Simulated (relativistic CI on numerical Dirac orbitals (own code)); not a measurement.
Computed by Dirac-Coulomb-Breit CI, KLI orbitals optimised for each configuration, model QED (radiative potential, 1s self-energy scaled to tabulated hydrogen-like ionisation energies), unscaled Slater integrals (own radial code, finite nucleus).

CI space (outside the closed core [Ne]): 3s²3p², 3s²3p3d, 3s3p³, 3s²3d², 3p⁴, 3s3p²3d, 3p²3d², 3s3p3d², 3p³3d, 3s²3d4s, 3s²3d4p, 3s²3p4s, 3s3p3d4s, 3p³4s, 3s3p3d4p, 3s²3p4p, 3p³4p, 3s²3p4d, 3p²3d4s, 3s²3p4f, 3s3p²4s, 3p²3d4p, 3s3p²4p, 3s3p²4d, 3s3p²4f, 3s²4s², 3s²3p5s, 3s²3p5p, 3s²4s4p, 3s²3p5d, 3s²3p5f, 3s²3p5g, 3s²4p², 3s3p4s², 3s3p4s4p, 3s3p²5s. Levels of other configurations are missing.

At this charge energies of transitions that change n are usually good to better than 1 %, and those within a shell (Δn = 0) to a few per cent.

Outline of the computed level scheme of At LXXII. Lowest level of each configuration: 3s²3p² ³P0 at 0.00 eV; 3s3p³ ³P°2 at 903.79 eV; 3s²3p3d ³F°2 at 952.61 eV; 3s3p²3d ³D1 at 1171.98 eV; 3p⁴ ³P2 at 1856.52 eV.

Some strong electric-dipole decays among the lowest 45 levels: 3s²3p3d ³D°1 → 3s²3p² ³P0 (1.6e+13 s⁻¹); 3s3p²3d ³D1 → 3s3p³ ³D°1 (1.5e+13 s⁻¹); 3s²3p3d ³P°1 → 3s²3p² ³P1 (1.3e+13 s⁻¹); 3s²3p3d ³D°2 → 3s²3p² ¹D2 (1.3e+13 s⁻¹); 3s²3p3d ³P°0 → 3s²3p² ³P1 (1.1e+13 s⁻¹); 3s3p²3d ³D2 → 3s3p³ ³P°2 (1.1e+13 s⁻¹); 3s3p²3d ³P0 → 3s3p³ ³D°1 (9.7e+12 s⁻¹); 3s3p²3d ³D1 → 3s²3p3d ³F°2 (8.9e+12 s⁻¹).

LS names give the leading component of a level, which can be under half, so a name can repeat, a term be missing and a line seem to break the LS rules.

Time and hardware: the calculation behind this needed 2.4 s of wall time on one thread (processor not recorded).
